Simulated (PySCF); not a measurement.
Isomers of C7H17OP, mass 148.102 u with the commonest isotopes. Method: PBE0/pcSseg-1 in PySCF (dipole) on a GFN2-xTB geometry, gas phase. One conformer each, none proved a minimum here; rigid rotors.

Problem. Order these by rotational constant C, smallest first.
A. `[CH3:1][CH2:2][CH2:3][P@@H:4](=[O:5])[CH2:6][CH:7]([CH3:8])[CH3:9]` with C1–C2–C3–P4 62°, C2–C3–P4–O5 45°, C3–P4–C6–C7 -170°, P4–C6–C7–C8 -60°
B. `[CH3:1][O:2][CH2:3][P:4]([CH3:5])[CH2:6][CH:7]([CH3:8])[CH3:9]` with C1–O2–C3–P4 179°, O2–C3–P4–C5 52°, C3–P4–C6–C7 -77°, P4–C6–C7–C8 174°
C. `[CH3:1][CH2:2][CH2:3][CH2:4][P@:5]([CH3:6])(=[O:7])[CH2:8][CH3:9]` with C1–C2–C3–C4 180°, C2–C3–C4–P5 174°, C3–C4–P5–C6 72°, C4–P5–C8–C9 179°
D. `[CH3:1][CH:2]([CH3:3])[P:4]([CH3:5])(=[O:6])[CH:7]([CH3:8])[CH3:9]` with C1–C2–P4–C5 56°, C2–P4–C7–C8 -62°
E. `[CH3:1][CH2:2][CH2:3][P@H:4](=[O:5])[C:6]([CH3:7])([CH3:8])[CH3:9]` with C1–C2–C3–P4 -64°, C2–C3–P4–O5 -42°
F. `[CH3:1][CH2:2][CH2:3][CH2:4][P:5]([CH2:6][CH3:7])[CH2:8][OH:9]` with C1–C2–C3–C4 180°, C2–C3–C4–P5 -175°, C3–C4–P5–C6 -176°, C4–P5–C6–C7 -81°, C4–P5–C8–O9 -167°
G. `[CH3:1][O:2][CH2:3][CH2:4][P:5]([CH3:6])[CH:7]([CH3:8])[CH3:9]` with C1–O2–C3–C4 171°, O2–C3–C4–P5 -41°, C3–C4–P5–C6 99°, C4–P5–C7–C8 -159°
H. `[CH3:1][CH2:2][C:3]([CH3:4])([CH3:5])[P:6]([CH3:7])[CH2:8][OH:9]` with C1–C2–C3–C4 179°, C2–C3–P6–C7 59°, C3–P6–C8–O9 65°, P6–C8–O9–H 56°

Solution. F (490.7 MHz), C (554.2 MHz), A (588.7 MHz), G (631.4 MHz), B (677.5 MHz), E (772.5 MHz), H (883.2 MHz), D (931.3 MHz).

Problem. Order these by out-of-plane moment Σ m c² = (Ia + Ib − Ic)/2, smallest first.
A. `[CH3:1][O:2][CH2:3][CH2:4][P:5]([CH3:6])[CH:7]([CH3:8])[CH3:9]` with C1–O2–C3–C4 171°, O2–C3–C4–P5 -41°, C3–C4–P5–C6 99°, C4–P5–C7–C8 -159°
B. `[CH3:1][CH2:2][CH2:3][P@@H:4](=[O:5])[CH2:6][CH:7]([CH3:8])[CH3:9]` with C1–C2–C3–P4 62°, C2–C3–P4–O5 45°, C3–P4–C6–C7 -170°, P4–C6–C7–C8 -60°
C. `[CH3:1][CH:2]([CH3:3])[P:4]([CH3:5])(=[O:6])[CH:7]([CH3:8])[CH3:9]` with C1–C2–P4–C5 56°, C2–P4–C7–C8 -62°
D. `[CH3:1][CH2:2][CH2:3][P@H:4](=[O:5])[C:6]([CH3:7])([CH3:8])[CH3:9]` with C1–C2–C3–P4 -64°, C2–C3–P4–O5 -42°
E. `[CH3:1][CH2:2][C:3]([CH3:4])([CH3:5])[P:6]([CH3:7])[CH2:8][OH:9]` with C1–C2–C3–C4 179°, C2–C3–P6–C7 59°, C3–P6–C8–O9 65°, P6–C8–O9–H 56°
F. `[CH3:1][CH2:2][CH2:3][CH2:4][P@:5]([CH3:6])(=[O:7])[CH2:8][CH3:9]` with C1–C2–C3–C4 180°, C2–C3–C4–P5 174°, C3–C4–P5–C6 72°, C4–P5–C8–C9 179°
G. `[CH3:1][CH2:2][CH2:3][CH2:4][P:5]([CH2:6][CH3:7])[CH2:8][OH:9]` with C1–C2–C3–C4 180°, C2–C3–C4–P5 -175°, C3–C4–P5–C6 -176°, C4–P5–C6–C7 -81°, C4–P5–C8–O9 -167°
H. `[CH3:1][O:2][CH2:3][P:4]([CH3:5])[CH2:6][CH:7]([CH3:8])[CH3:9]` with C1–O2–C3–P4 179°, O2–C3–P4–C5 52°, C3–P4–C6–C7 -77°, P4–C6–C7–C8 174°

Solution. G (31.62 u·Å²), A (49.62 u·Å²), B (56.04 u·Å²), F (70.92 u·Å²), H (76.33 u·Å²), D (83.98 u·Å²), E (97.91 u·Å²), C (107.03 u·Å²).

Problem. Order these by rotational constant B, smallest first.
A. `[CH3:1][CH2:2][CH2:3][P@H:4](=[O:5])[C:6]([CH3:7])([CH3:8])[CH3:9]` with C1–C2–C3–P4 -64°, C2–C3–P4–O5 -42°
B. `[CH3:1][CH2:2][CH2:3][CH2:4][P:5]([CH2:6][CH3:7])[CH2:8][OH:9]` with C1–C2–C3–C4 180°, C2–C3–C4–P5 -175°, C3–C4–P5–C6 -176°, C4–P5–C6–C7 -81°, C4–P5–C8–O9 -167°
C. `[CH3:1][O:2][CH2:3][CH2:4][P:5]([CH3:6])[CH:7]([CH3:8])[CH3:9]` with C1–O2–C3–C4 171°, O2–C3–C4–P5 -41°, C3–C4–P5–C6 99°, C4–P5–C7–C8 -159°
D. `[CH3:1][O:2][CH2:3][P:4]([CH3:5])[CH2:6][CH:7]([CH3:8])[CH3:9]` with C1–O2–C3–P4 179°, O2–C3–P4–C5 52°, C3–P4–C6–C7 -77°, P4–C6–C7–C8 174°
E. `[CH3:1][CH2:2][CH2:3][CH2:4][P@:5]([CH3:6])(=[O:7])[CH2:8][CH3:9]` with C1–C2–C3–C4 180°, C2–C3–C4–P5 174°, C3–C4–P5–C6 72°, C4–P5–C8–C9 179°
F. `[CH3:1][CH:2]([CH3:3])[P:4]([CH3:5])(=[O:6])[CH:7]([CH3:8])[CH3:9]` with C1–C2–P4–C5 56°, C2–P4–C7–C8 -62°

Solution. E (565.8 MHz), B (615.5 MHz), C (715.5 MHz), A (828.0 MHz), D (855.3 MHz), F (1045 MHz).

```json
{"SMILES": "CCCCP(CC)CO", "point group": "C1", "Ia (u·Å²)": "272.00", "Ib (u·Å²)": "821.15", "Ic (u·Å²)": "1029.92", "κ": "-0.82", "μa (D)": "1.25", "μb (D)": "0.44", "μc (D)": "0.11"}
{"SMILES": "CCC[P@H](=O)C(C)(C)C", "point group": "C1", "Ia (u·Å²)": "211.77", "Ib (u·Å²)": "610.37", "Ic (u·Å²)": "654.18", "κ": "-0.93", "μa (D)": "0.80", "μb (D)": "3.46", "μc (D)": "0.83"}
{"SMILES": "CC(C)P(C)(=O)C(C)C", "point group": "C1", "Ia (u·Å²)": "273.00", "Ib (u·Å²)": "483.71", "Ic (u·Å²)": "542.65", "κ": "-0.75", "μa (D)": "0.62", "μb (D)": "2.09", "μc (D)": "3.13"}
{"SMILES": "COCP(C)CC(C)C", "point group": "C1", "Ia (u·Å²)": "307.80", "Ib (u·Å²)": "590.85", "Ic (u·Å²)": "745.99", "κ": "-0.63", "μa (D)": "1.02", "μb (D)": "1.31", "μc (D)": "0.06"}
{"SMILES": "CCC(C)(C)P(C)CO", "point group": "C1", "Ia (u·Å²)": "290.22", "Ib (u·Å²)": "477.81", "Ic (u·Å²)": "572.20", "κ": "-0.59", "μa (D)": "0.54", "μb (D)": "0.89", "μc (D)": "0.32"}
{"SMILES": "CCCC[P@](C)(=O)CC", "point group": "C1", "Ia (u·Å²)": "160.53", "Ib (u·Å²)": "893.17", "Ic (u·Å²)": "911.86", "κ": "-0.99", "μa (D)": "0.20", "μb (D)": "1.13", "μc (D)": "3.64"}
{"SMILES": "COCCP(C)C(C)C", "point group": "C1", "Ia (u·Å²)": "193.37", "Ib (u·Å²)": "706.30", "Ic (u·Å²)": "800.43", "κ": "-0.92", "μa (D)": "1.03", "μb (D)": "0.78", "μc (D)": "0.85"}
{"SMILES": "CCC[P@@H](=O)CC(C)C", "point group": "C1", "Ia (u·Å²)": "155.96", "Ib (u·Å²)": "814.56", "Ic (u·Å²)": "858.43", "κ": "-0.98", "μa (D)": "0.25", "μb (D)": "2.18", "μc (D)": "2.71"}
```

Time and hardware: 8 timed runs behind this (PBE0/pcSseg-1 NMR shielding; inputs of 26 atoms) took 55 s to 2.7 min of wall time each (median 70 s), on one thread of various Arm Neoverse and Intel Xeon processors (where recorded). Some hosts were shared, so the times are rough.
